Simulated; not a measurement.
Isolated molecules relaxed with PBE0-D4/def2-TZVP; ΔE leaves out vibrations. CBS: MP2 limit from def2 TZ/QZ plus the TZ coupled-cluster correction, frozen cores. DFT in def2-TZVPP. B3LYP here is the variant with VWN-RPA as its local correlation; programs differ in this. For Se outer-core shells are correlated without core-valence functions, which leaves a few kJ/mol of doubt a bond. Scalar relativity is left out up to krypton. Each species was taken in one conformer, which may not be the lowest.

Consider the substitution at a C–O bond: `[SiH3]CO[SiH3]` + H₂Se → `[SiH3]C[SeH]` + silanol.

| level | ΔE (kJ/mol) | difference from CCSD(T)/CBS |
| --- | --- | --- |
| LDA (SPW92) | -54.9 | 11.1 |
| B3LYP-D4 | -54.4 | 11.6 |
| PBE-QIDH | -66.5 | -0.5 |
| revPBE | -60.1 | 5.9 |
| B3LYP | -53.9 | 12.1 |
| CAM-B3LYP | -50.9 | 15.1 |
| CCSD(T)/def2-SVP | -36.8 | 29.2 |
| CCSD/def2-TZVPP | -61.4 | 4.6 |
| HF/def2-QZVPP | -50.1 | 15.9 |
| MP2/def2-QZVPP | -74.5 | -8.5 |
| CCSD(T)/CBS | -66.0 | 0 |

Largest T1 diagnostic among the species: 0.011.

In def2-TZVPP, CCSD(T) changes the Hartree–Fock value by −12.6 kJ/mol (the triples alone add −1.7 kJ/mol) and MP2 changes it by −22.5 kJ/mol. Leaving LDA and LC-ωPBE aside and taking each functional with its dispersion term where it has one, the values, not all of them listed here, spread over 15.8 kJ/mol, from PBE-QIDH to CAM-B3LYP-D4. LDA lies +4.6 kJ/mol from PBE without D4. At CCSD(T), def2-SVP lies +29.2 kJ/mol from the extrapolated value and def2-TZVPP +2.9 kJ/mol.

CCSD(T)/CBS has its own doubt, a few kJ/mol and more with outer-core shells, so smaller differences from it don't rank the levels.

Wall times of runs on species here (3 to 12 atoms): CCSD(T)/def2-SVP single point (4 runs), 0.4 to 4.6 s each; LC-wPBE/def2-TZVPP single point (3 runs), 0.72 to 3.6 s each; PBE0-D4/def2-TZVP relaxation (4 runs), 3.7 to 37 s each; PBE0-D4/def2-TZVP vibrational analysis (4 runs), 4.5 s to 2.4 min each. They ran on 2 to 4 threads of various AMD EPYC and Arm Neoverse processors (where recorded). Some hosts were shared, so the times are rough. The program was a development build.
